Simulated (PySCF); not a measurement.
**Substituent chemical shifts**

Parent skeleton `[CH3:1][CH2:2][CH:3]1[CH2:4][CH:5]1[SiH3:6]`; one hydrogen on atom 5 is replaced by X. Hydrogens on one atom are averaged.

No relativistic terms, single conformer, no solvent model, equivalent nuclei averaged. GFN2-xTB geometry; σ from GIAO-PBE0/pcSseg-1; PySCF.

References, each an isolated molecule treated in the same way: ¹³C and ²⁹Si and ¹H vs TMS.

Parent (X = H): C1 16.8, C2 33.7, C3 22.3, C4 11.9, C5 0.0, Si6 -61.8, H(C1) 1.13, H(C2) 1.29, H(C3) 0.51 ppm. Effects are Δδ = δ(X) − δ(H), positive for deshielding.

(1) Give Δδ (ppm) for X = vinyl, COCH3, NHSiH3, CHCl2, CH=NMe, OC2H5, C(S)CH3, OCHO, nPr.

(2) Which position responds most, and to which substituents?

Results:

(1) 
| X | SMILES | C1 | C2 | C3 | C4 | C5 | Si6 | H(C1) | H(C2) | H(C3) |
| --- | --- | --- | --- | --- | --- | --- | --- | --- | --- | --- |
| vinyl | C=C[C@@]1([SiH3])C[C@@H]1CC | +1.0 | -3.4 | +11.1 | +6.3 | +18.0 | -3.3 | +0.13 | +0.19 | +0.55 |
| COCH3 | CC[C@@H]1C[C@]1([SiH3])C(C)=O | -2.6 | -3.8 | +8.2 | +5.7 | +26.0 | +9.2 | +0.02 | +0.01 | +0.53 |
| NHSiH3 | CC[C@@H]1C[C@@]1([SiH3])N[SiH3] | -1.1 | -4.3 | +6.3 | +10.6 | +28.0 | -2.3 | +0.04 | +0.12 | +0.67 |
| CHCl2 | CC[C@@H]1C[C@@]1([SiH3])C(Cl)Cl | -0.6 | -4.4 | +2.1 | +9.1 | +20.5 | +3.0 | +0.06 | +0.14 | +1.06 |
| CH=NMe | CC[C@@H]1C[C@]1([SiH3])/C=N\C | -0.2 | -5.3 | +3.3 | +7.5 | +12.1 | -1.2 | +0.01 | +0.09 | +0.24 |
| OC2H5 | CCO[C@@]1([SiH3])C[C@@H]1CC | +0.6 | -4.0 | +5.5 | +11.9 | +57.0 | -4.5 | +0.07 | -0.13 | +0.40 |
| C(S)CH3 | CC[C@@H]1C[C@]1([SiH3])C(C)=S | -2.4 | -5.0 | +16.7 | +14.1 | +39.5 | +13.1 | +0.00 | +0.33 | +1.20 |
| OCHO | CC[C@@H]1C[C@@]1([SiH3])OC=O | +0.3 | -6.7 | +8.5 | +7.9 | +54.7 | -18.0 | +0.10 | +0.11 | +0.62 |
| nPr | CCC[C@@]1([SiH3])C[C@H]1CC | -0.1 | -8.7 | +3.5 | +9.0 | +9.9 | +7.7 | +0.01 | +0.12 | +0.09 |

(2) C5: from +9.9 ppm with nPr to +57.0 ppm with OC2H5.

Time and hardware: 10 timed runs behind this (PBE0/pcSseg-1 NMR shielding; inputs of 18 to 27 atoms) took 17 s to 1.7 min of wall time each (median 74 s), on one thread of various Arm Neoverse processors. The hosts were shared with other jobs.
